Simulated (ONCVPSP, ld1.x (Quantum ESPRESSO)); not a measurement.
**Hardness and transferability of assorted potentials**

Generated with ld1.x 7.5 (TM, RRKJ, ultrasoft, PAW), atompaw 4.2 or ONCVPSP 4.0.1. The cutoff is in Ry: for ld1.x and atompaw files where the sum of valence levels is converged to 10 mRy in a Bessel basis, for ONCV files where the hardest occupied wave has 1 mHa per electron of residual kinetic energy. The error is the largest all-electron minus pseudo excitation energy over each file’s own test configurations (ionisations up to +4, promotions, holes and added fractions of an electron), all of which were solved. The labels leave out finer settings (local radius, basis sizes, second energies), which also bear on the numbers. Spin-polarised tests are not counted. The rows are a selection from randomly drawn settings: files with unsolved tests, undetermined cutoffs or missed reference levels are left out.

A true bound ghost makes a file unfit for plane-wave use even where its test errors are small: the radial tests pick states by their node count and pass the ghost by.

```csv
element,potential,cutoff (Ry),largest error (meV),bound ghosts
Ar,"ONCV, PW91, scalar-relativistic, rc 0.60/0.60 (sp), local smoothed, core correction yes, reference 2s2 2p6 3s2 3p6, qcut 16.2/27.1, projectors 3/3",483,+376,none
Ni,"RRKJ, PW91, scalar-relativistic, rc 2.24/1.30/1.36 (spd), local s, core correction no, reference 3p6 3d8 4s1.5 4p0",100,-1209,none
Zr,"ONCV, PBE, scalar-relativistic, rc 1.90/1.75/2.15 (spd), local smoothed, core correction no, reference 4s2 4p6 4d2 5s1, qcut 5/8.2/6.4, projectors 2/2/2",44,+27,none
W,"ONCV, PBE, scalar-relativistic, rc 2.60/1.65/2.60 (spd), local smoothed, core correction yes, reference 5p6 5d4 6s2, qcut 2.5/7.7/4.9, projectors 3/3/3",43,-151,s
Pt,"TM semilocal, PBE, scalar-relativistic, rc 2.50/2.50/1.30 (spd), local s, core correction no, reference 5d9 6s1 6p0",45,+27,none
Po,"ONCV, PBE, scalar-relativistic, rc 2.10/3.22/2.10 (spd), local d, core correction yes, reference 5d10 6s2 6p4, qcut 3.1/2.8/9.9, projectors 1/3/0",74,-186,s
```

(1) Fill in the row for Cu: PAW, PBE, non-relativistic, rc 1.15/1.20/1.20 (spd), local smoothed, core correction yes, reference 3s2 3p6 3d9.5 4s0 4p0.

(2) Fill in the row for Pb: ONCV, PW91, scalar-relativistic, rc 1.95/2.85 (sp), local s, core correction yes, reference 6s2 6p2, qcut 3.3/2.5, projectors 0/2.

(3) Fill in the row for S: ONCV, PBEsol, scalar-relativistic, rc 0.70/0.65 (sp), local smoothed, core correction yes, reference 2s2 2p6 3s2 3p4, qcut 15.6/21.4, projectors 3/3.

## Answers

(1) cutoff 100 Ry, largest error -4.7 meV, bound ghosts: none.

(2) cutoff 17 Ry, largest error -686 meV, bound ghosts: none.

(3) cutoff 366 Ry, largest error -316 meV, bound ghosts: none.

Time and hardware: 9 timed runs behind this took 1.9 to 5.8 s of wall time each (median 3.5 s), on one thread (processor not recorded).
